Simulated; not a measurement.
The numbers below are computed, except where a source is named.
P2+, configuration [Ne] 3s2 3p1.

Code: a radial shooting solver on a logarithmic mesh with Libxc functionals. Model: non-relativistic Kohn-Sham, RPBE, spin-polarised, spherical densities, point nucleus; open shells are filled with parallel spins first.

Energy parts (Ry):
part                       energy
total                  -680.26026
kinetic                 679.40937
electron-nucleus      -1597.76489
Hartree                 283.03767
exchange-correlation    -44.94241

Orbitals (lengths in bohr, moments of r in powers of bohr):
| orbital | occ. | eigenvalue (Ry) | <r> |
|---|---|---|---|
| 1s up | 1 | -154.5383 | 0.1039 |
| 1s down | 1 | -154.5282 | 0.1039 |
| 2s up | 1 | -14.46199 | 0.5205 |
| 2s down | 1 | -14.45257 | 0.5204 |
| 2p up | 3 | -10.88503 | 0.4845 |
| 2p down | 3 | -10.87099 | 0.4845 |
| 3s up | 1 | -2.53351 | 1.749 |
| 3s down | 1 | -2.42425 | 1.753 |
| 3p up | 1 | -1.82783 | 1.967 |
| 3p down | 0 | -1.72262 | 1.990 |

The highest occupied level is 3p up at -24.869 eV. For comparison, the ionisation energy in NIST's Atomic Spectra Database is 30.203 eV (measured). In exact Kohn-Sham theory the highest level is minus the ionisation energy, but local and semilocal functionals leave it too shallow, through self-interaction and a potential that decays too fast; potentials with the right tail come closer. Virial ratio -V/T = 2.00125. The density falls to 0.001 e/bohr^3 at r = 3.46 bohr.

Run time: the run behind this took 0.1 s (wall time) on one thread of Arm Neoverse V2. The host was shared, so the time is rough.
